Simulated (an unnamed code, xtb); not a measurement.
One start relaxed at several levels (xtb for GFN2-xTB, else the unnamed code in def2-TZVPD; correlated levels with the program's default frozen cores; the unnamed code runs restricted): [GeH3(OH)2]−, start shape: pentagonal planar.

```xyz
8

Ge     0.3130    -0.3628     0.2044
O      0.2168     0.9782    -1.0265
H      0.4668     1.8557    -0.6972
O     -1.3630     0.3503     0.2781
H     -2.0116    -0.0652    -0.3114
H     -0.4498    -1.0937     1.2407
H      1.2022    -1.3935     0.7850
H      1.6254    -0.2689    -0.4730
```
Charge -1, spin multiplicity 1.

MP2 started from a stationary point reached with PBE0-D3(BJ)/def2-TZVPD. The start has about C2 symmetry, which a relaxation tends to keep; saddle points are then followed down their imaginary modes, and whether a run stops on one can hang on numerical noise. Bonds are judged by distance (1.2 times the sum of covalent radii, 1.32 for bridging hydrogen, 1.5 where pieces are held stiffly; atoms across a flat four-ring of two O, N, S or halogen bridges, and doubly bridged s-block atoms, are not joined).

```tsv
level	first stationary point	lowering from it (kcal/mol)	final structure	point group	Ge–O bonds (Å)	Ge–H bonds (Å)	O–H bonds (Å)	lowest mode (cm⁻¹)	rough cost (core-s, shared machine)
GFN2-xTB	minimum	0.0	same bonds, trigonal bipyramidal, trans H/H	C2	1.859	1.599 to 1.606	0.954	97	-
PBE0-D3(BJ)	minimum	0.0	same bonds, distorted trigonal bipyramidal, trans H/O	Cs	1.874 to 1.912	1.574 to 1.678	0.960	55	400
MP2	probably a shallow saddle point (59i cm⁻¹; another run reaches a lower structure with the same bonds)	0.0	same bonds, distorted trigonal bipyramidal, trans H/O	[?]	[?]	[?]	[?]	85	2000 (from a pre-relaxed start)
```

**Question.** Estimate the withheld MP2 entries.

**Answer.** 
- MP2, point group: C1
- MP2, Ge–O bonds (Å): 1.879 to 1.919
- MP2, Ge–H bonds (Å): 1.561 to 1.655
- MP2, O–H bonds (Å): 0.966

GFN2-xTB: Another start of this set ends 2.47 kcal/mol lower at this level (trigonal bipyramidal, trans H/O; that end against this one: Ge–H 1.50/1.52/2.09 against 1.60/1.61 Å; Ge–O 1.79/1.84 against 1.86 Å; sorted bond angles differing by up to 57°; H–O–Ge–O torsions 31/177° against 87/88°; C1).
PBE0-D3(BJ): Another start of this set ends 2.72 kcal/mol lower at this level (trigonal bipyramidal, trans O/O; that end against this one: Ge–H 1.55/1.57 against 1.57/1.68 Å; Ge–O 1.96 against 1.87/1.91 Å; sorted bond angles differing by up to 89°; C2v).
MP2: Another start of this set ends 3.81 kcal/mol lower at this level (trigonal bipyramidal, trans O/O; that end against this one: Ge–H 1.54/1.56 against 1.56/1.65 Å; Ge–O 1.97 against 1.88/1.92 Å; sorted bond angles differing by up to 89°; C2v).
